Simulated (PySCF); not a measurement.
Job file and geometry (Å, from GFN2-xTB) of an NMR shielding run on `C=C(C)B[SiH2]Br`, C3H8BBrSi, GIAO PBE0/pcSseg-1 NMR shielding, non-relativistic, gas phase (PySCF 2.14.0, density-fitted response routines); density fitting, a coarse starting grid and PySCF grid level 2 are the driver's defaults:

```
$ OMP_NUM_THREADS=1 python probes_run.py task.json out

{"job": {"kind": "nmr", "xc": "PBE0", "basis": "pcSseg-1"}, "charge": 0, "multiplicity": 1}
C     -1.729721     0.205056     1.395027
C     -0.767356    -0.001089     0.483405
C     -1.157823    -0.293212    -0.940640
B      0.723778     0.079337     0.889832
Si     2.181765    -0.108296    -0.396606
Br     2.065918     1.584584    -1.887720
H     -2.780334     0.168988     1.144976
H     -1.498077     0.425236     2.424093
H     -0.821756     0.511724    -1.593888
H     -2.235892    -0.392646    -1.047421
H     -0.688531    -1.214651    -1.284238
H      0.964523     0.271412     2.023158
H      3.568117     0.035186     0.059585
H      2.174710    -1.272102    -1.291729
```

Q: Write the output of this run.

A: 
```
coarse grid: 54240 points
cycle   1  E = -3006.6830206552  dE = -8.072e-01  |g| = 7.343e-01  |ddm| = 3.380e+00
cycle   2  E = -3006.6871836046  dE = -4.163e-03  |g| = 4.321e-01  |ddm| = 6.742e-01
cycle   3  E = -3006.7138691556  dE = -2.669e-02  |g| = 1.601e-01  |ddm| = 4.682e-01
cycle   4  E = -3006.7200824497  dE = -6.213e-03  |g| = 4.741e-02  |ddm| = 1.601e-01
cycle   5  E = -3006.7205165833  dE = -4.341e-04  |g| = 1.649e-02  |ddm| = 4.559e-02
cycle   6  E = -3006.7205936142  dE = -7.703e-05  |g| = 2.346e-03  |ddm| = 1.545e-02
cycle   7  E = -3006.7205949045  dE = -1.290e-06  |g| = 6.357e-04  |ddm| = 3.154e-03
final grid: 112808 points
cycle   8  E = -3006.7206324023  dE = -3.402e-08  |g| = 7.180e-04  |ddm| = 2.356e-03
cycle   9  E = -3006.7206323504  dE =  5.197e-08  |g| = 8.690e-04  |ddm| = 1.615e-03
cycle  10  E = -3006.7206325277  dE = -1.773e-07  |g| = 1.333e-04  |ddm| = 8.767e-04
cycle  11  E = -3006.7206325324  dE = -4.739e-09  |g| = 2.283e-05  |ddm| = 1.211e-04
cycle  12  E = -3006.7206325326  dE = -1.310e-10  |g| = 4.325e-06  |ddm| = 2.317e-05
converged SCF energy = -3006.7206325326

GIAO shielding tensors (ppm)
atom      isotropic    diamagn.    paramagn.     s11        s22        s33       span
  0 C       25.520     253.467    -227.947    -78.121     22.522    132.159    210.280
  1 C       21.246     259.230    -237.984    -99.485    -20.871    184.095    283.579
  2 C      159.432     248.439     -89.006    142.665    153.186    182.445     39.780
  3 B       15.991     196.270    -180.279    -58.397    -18.731    125.100    183.497
  4 Si     396.975     877.358    -480.383    357.250    393.459    440.214     82.964
  5 Br    2926.003    3124.986    -198.983   2814.891   2926.642   3036.475    221.584
  6 H       24.718      30.749      -6.031     20.780     24.615     28.760      7.980
  7 H       25.218      30.780      -5.562     22.129     24.583     28.942      6.814
  8 H       28.657      30.504      -1.847     23.359     28.271     34.340     10.981
  9 H       29.776      30.826      -1.050     25.853     28.742     34.733      8.880
 10 H       29.271      30.739      -1.468     25.332     29.267     33.213      7.881
 11 H       23.543      31.119      -7.577     16.745     26.285     27.599     10.853
 12 H       26.291      27.026      -0.734     21.438     24.247     33.188     11.750
 13 H       26.319      27.667      -1.348     22.991     24.108     31.859      8.867
```

Relativistic effects, spin–orbit coupling among them, are left out; they matter for Br and for the light atoms bonded to it.

Size and cost of the density-fitted run: 173 basis functions, 45 s wall time on 1 thread of an Arm Neoverse N1, shared host; peak memory 0.8 GiB.
